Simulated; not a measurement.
Reactions of `CC[CH](O)[AlH2]`.

Gas-phase electronic energies from the program, PBE0-D4/def2-TZVP geometries. CBS: MP2 limit from def2 TZ/QZ plus the TZ coupled-cluster correction, frozen cores. Double bonds are as drawn, so ΔE can hold a change between cis and trans. Functionals use def2-TZVPP. B3LYP here is the variant with VWN-RPA as its local correlation; programs differ in this. For Se outer-core shells are correlated without core-valence functions, which leaves a few kJ/mol of doubt a bond. Scalar relativity is left out up to krypton. Each species was taken in one conformer, which may not be the lowest.

```csv
reaction,ωB97X-V (kJ/mol),PBE0-D4 (kJ/mol),B3LYP-D4 (kJ/mol)
`CC[CH](O)[AlH2]` + `C/N=C\[Se]C` → `C/N=C\[Se][AlH2]` + `CCC(C)O`,-158,-161,-155
`CC[CH](O)[AlH2]` → `C[CH2][Al]([CH3])[OH]`,-279,-282,-287
`CC[CH](O)[AlH2]` → `CC(C)[O][AlH2]`,-183,-177,-187
`CC[CH](O)[AlH2]` + `F/C=C\S` → `F/C=C/[S][AlH2]` + `CCCO`,-135,-142,-127
```

(1) Give the CCSD(T)/CBS values in the same order. (Best estimate.)

Largest T1 diagnostic: 0.013, for `F/C=C/[S][AlH2]`.

Answers

(1) The calculation gave: -163, -291, -184, -137 kJ/mol.

Wall-clock times of runs on species here (7 to 15 atoms): PBE0-D4/def2-TZVPP single point (9 runs), 1.4 to 3.9 s each; PBE0-D4/def2-TZVP vibrational analysis (5 runs), 62 s to 4.1 min each. They ran on 2 to 4 threads of various AMD EPYC, Arm Neoverse and Intel Xeon processors (where recorded). Some hosts were shared, so the times are rough. The program was a development build.
